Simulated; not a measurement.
Reaction (redistribution): `[NH2][InH2]` + `NBOCN` → `N[CH2][InH][NH2]` + `NBO`

Computed with an electronic-structure code on PBE0-D4/def2-TZVP structures; ΔE is electronic, products minus reactants. CCSD(T)/CBS adds triple-zeta CCSD(T) − MP2 to the extrapolated MP2 energy (def2 sets, frozen cores). This one scheme is used for every species. DFT in def2-TZVPP. B3LYP here is the variant with VWN-RPA as its local correlation; programs differ in this. Elements past krypton have def2 core potentials. For In outer-core shells are correlated without core-valence functions, which leaves a few kJ/mol of doubt a bond. One conformer a species, not always the lowest.

**Question.** Is it downhill or uphill in electronic energy at CCSD(T)/CBS, and by how much? (Best estimate.)

**Answer.** The program gave: Downhill: ΔE = -31.6 kJ/mol.

**Question.** What do these levels give: r2SCAN-D4, ωB97X-V, B2PLYP, PBE, B3LYP, MP2/def2-TZVPP, CCSD/def2-TZVPP, HF/def2-QZVPP, MP2/def2-QZVPP, SCS-MP2/def2-QZVPP, MP2/CBS(def2), CCSD/CBS(def2)? (Estimate.)

**Answer.** The calculation gave: r2SCAN-D4 -26.1, ωB97X-V -16.0, B2PLYP -25.3, PBE -30.5, B3LYP -23.0, MP2/def2-TZVPP -34.8, CCSD/def2-TZVPP -22.6, HF/def2-QZVPP 1.2, MP2/def2-QZVPP -38.4, SCS-MP2/def2-QZVPP -31.0, MP2/CBS(def2) -40.8, CCSD/CBS(def2) -28.6 kJ/mol.

Largest T1 diagnostic among the species: 0.016.

From PBE to PBE0 (25 % exact exchange), in def2-TZVPP and without D4, ΔE moves by +6.4 kJ/mol. In def2-TZVPP, CCSD(T) changes the Hartree–Fock value by −27.2 kJ/mol (the triples alone add −3.0 kJ/mol) and MP2 changes it by −36.3 kJ/mol.

Wall times of runs on species here (6 to 12 atoms): PBE0-D4/def2-TZVPP single point (4 runs), 1.2 to 2.7 s each; wB97X-V/def2-TZVPP single point (4 runs), 3.9 to 7.5 s each; PBE0-D4/def2-TZVP relaxation (4 runs), 8 to 88 s each; CCSD(T)/def2-TZVPP single point (4 runs), 10 s to 2.6 min each. They ran on 2 to 4 threads of Arm Neoverse V1 (where recorded). Some hosts were shared with other jobs. The program was a development build.
